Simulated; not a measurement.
Reactions of C$_{2}$H$_{4}$Ge, SMILES `C#[C][GeH3]`.

Gas-phase electronic energies from the program, PBE0-D4/def2-TZVP geometries. CBS: MP2 limit from def2 TZ/QZ plus the TZ coupled-cluster correction, frozen cores. This one scheme is used for every species. DFT in def2-TZVPP. def2 core potentials past Kr. For As, Ge, In, Se outer-core shells are correlated without core-valence functions, which leaves a few kJ/mol of doubt a bond. Scalar relativity is left out up to krypton. One conformer a species, not always the lowest. Close contacts that the SMILES don't draw, and that count in the energies: Cl···B 2.33 Å in `B[Si](O)([SiH3])Cl`.

```csv
reaction,ωB97X-V (eV),PBE0-D4 (eV),B2PLYP (eV),CCSD(T)/CBS(def2) (eV)
`C#[C][GeH3]` + H₂S → `C#CS` + GeH₄,0.57,0.49,0.57,0.64
`C#[C][GeH3]` + `B[Si](O)([SiH3])Cl` → `C#[C][GeH2][Cl]` + `B[SiH](O)[SiH3]`,0.27,0.37,0.26,0.30
`C#[C][GeH3]` + H₂Se → `C#C[SeH]` + GeH₄,0.58,0.53,0.57,0.63
`C#[C][GeH3]` → `C#C` + `[GeH2]`,1.99,1.99,1.86,1.94
`C#[C][GeH3]` + `O[AsH2]` → `O[AsH][GeH3]` + `C#C`,-0.15,-0.22,-0.15,-0.16
`C#[C][GeH3]` + `NCS` → `NC[S][GeH3]` + `C#C`,-0.39,-0.43,-0.36,-0.39
`C#[C][GeH3]` + `[NH2][GeH2][F]` → `[F][GeH2][NH][GeH3]` + `C#C`,0.10,0.14,0.13,0.09
`C#[C][GeH3]` + `CO[SiH2]S` → `CO[SiH2][S][GeH3]` + `C#C`,-0.37,-0.41,-0.32,-0.38
`C#[C][GeH3]` + `[Cl][InH][Cl]` → `[Cl][In]([Cl])[GeH3]` + `C#C`,-0.45,-0.54,-0.50,-0.52
`C#[C][GeH3]` + `C#CCCF` → `C#[C][GeH2][C]#C` + `CCF`,-0.38,-0.35,-0.43,-0.44
```

Largest T1 diagnostic: 0.014, for `B[SiH](O)[SiH3]`.

Wall times of runs on species here (3 to 13 atoms): PBE0-D4/def2-TZVPP single point (24 runs), 0.25 to 4.9 s each on 2 to 4 threads, plus one NVIDIA H100 GPU for one of the runs; PBE0-D4/def2-TZVP vibrational analysis (22 runs), 2.9 s to 2.7 min each on 2 to 4 threads, plus one NVIDIA H100 GPU for 2 of the runs. They ran on various AMD EPYC, Arm Neoverse and Intel Xeon processors (where recorded). Some hosts and some GPUs were shared, and the program was a development build.
